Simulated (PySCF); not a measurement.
**Electron correlation in Rn³⁺ (radon, charge +3)**

[Xe] 4f14 5d10 6s2 6p3, high-spin 4S determinant. Calculation: PySCF 2.14, in ANO-RCC-VTZP (8s7p5d3f2g, 93 functions); scalar relativity by spin-free X2C-1e. Frozen: [Xe] 4f14 5d10; 5 electrons correlated.

```json
{"level": "CCSD", "correlation energy (mhartree)": "-65.66"}
{"level": "(T)", "correlation energy (mhartree)": "-1.40"}
{"level": "CCSD(T)", "correlation energy (mhartree)": "-67.06"}
```

Diagnostics: T1 = 0.0018, D1 = 0.0040, largest double amplitude 0.041.

Question: Is a single reference adequate?

Answer: Yes, within this model without spin-orbit coupling: T1 lies below 0.03 and no double amplitude reaches 0.07.

Spin-orbit coupling is strong in this species, so the high-spin LS determinant is a model state.
